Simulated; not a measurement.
Cost and result up the ladder for nido-2,3-C2B4H8 (SiH3 for H, site b on B) (C2H10B4Si) (17 atoms). Charge 0, multiplicity 1. Geometry: PBE-D4/def2-SVP.

Cartesian coordinates in Å:
```
B 0.2441 -0.6614 1.3490
B 0.4756 -0.3868 -1.3906
B -0.6306 0.0644 -0.0451
B 1.0843 0.3344 0.1263
C 1.5103 -1.2569 0.7244
C 1.6301 -1.1147 -0.6943
Si -2.1519 1.3882 -0.0454
H 2.4073 -1.4908 1.3208
H 0.0072 -0.4449 2.5122
H 0.4292 0.0585 -2.5111
H -3.4880 0.6961 0.0590
H -2.1526 2.1935 -1.3177
H -2.0352 2.3359 1.1181
H 1.7000 1.3575 0.2821
H 2.6174 -1.2416 -1.1678
H -0.8988 -1.0078 0.7466
H -0.7482 -0.8237 -1.0664
```

The program on 4 threads of Arm Neoverse V1 on a shared host. Times are rough, and most runs start from the orbitals of an earlier one. CAM-B3LYP-D4/def2-TZVP serves as the yardstick here, not as an exact answer. Differences are given only for rows in sets of like size (and for xTB, whose basis is part of the method), since another set adds its own error. Binding counts from free atoms at the same level (B doublet, C triplet, Si triplet, H doublet; other spins of the atoms weren't run), without zero-point energy or a counterpoise term.

Correlated methods freeze 11 core orbitals. The rows differ in basis, and correlated rows in double-zeta sets carry the largest basis error. Another isomer (singlet) lies 0.06 eV lower at PBE0-D4/def2-TZVP; other spin states weren't run for this one.

Correlated methods converge slowly with the basis, most of all in double-zeta sets.

| level | functions | wall time | binding energy per atom (eV) | difference from CAM-B3LYP-D4/def2-TZVP (eV) |
| --- | --- | --- | --- | --- |
| PBE-D4/def2-SVP | 152 | 1.8 s | 4.07 | – |
| PBE0-D4/def2-SVP | 152 | 2.3 s | 4.04 | – |
| LDA (SPW92)/def2-TZVP | 283 | 2.5 s | 4.48 | 0.53 |
| PBE-D4/def2-TZVP (with forces) | 283 | 4.9 s | 4.03 | 0.08 |
| MP2/def2-TZVP | 283 | 6 s | 3.87 | -0.08 |
| PBE0-D4/def2-TZVP | 283 | 6.5 s | 4.00 | 0.05 |
| CAM-B3LYP-D4/def2-TZVP | 283 | 6.5 s | 3.95 | 0.00 |
| r2SCAN-D4/def2-TZVP | 283 | 8 s | 3.99 | 0.05 |
| CCSD(T)/def2-SVP | 152 | 28 s | 3.79 | – |
